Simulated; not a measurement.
Results of a calculation; reference values are marked as such.
S+, 15 electrons, occupied as [Ne] 3s2 3p3 (the NIST ground configuration).

Code: a radial shooting solver on a logarithmic mesh with Libxc functionals. Model: Dirac Kohn-Sham, exchange-only PBE, spin-unpolarised, spherical densities, point nucleus; open shells are shared between the two j in proportion to 2j + 1.

Energy parts (hartree):
total: -398.05726
kinetic: 400.33855
electron-nucleus: -944.47255
Hartree: 170.65346
exchange: -24.57672

Orbitals (lengths in bohr, moments of r in powers of bohr):
orbital  occ.  eigenvalue (hartree)      <r^4>
1s1/2       2             -88.83504  0.0004123
2s1/2       2              -8.16389     0.1359
2p1/2       2              -6.17164     0.1282
2p3/2       4              -6.12514     0.1305
3s1/2       2              -0.97777      16.07
3p1/2       1              -0.58415      33.83
3p3/2       2              -0.58052      34.37

The highest occupied level is 3p3/2 at -15.797 eV. Summed over all electrons, <r^2> = 21.31 bohr^2, which gives a Langevin (diamagnetic) susceptibility term of -16.9 x 10^-6 cm^3/mol.

Time and hardware: the calculation behind this took 0.06 s of wall time on one thread (processor not recorded).
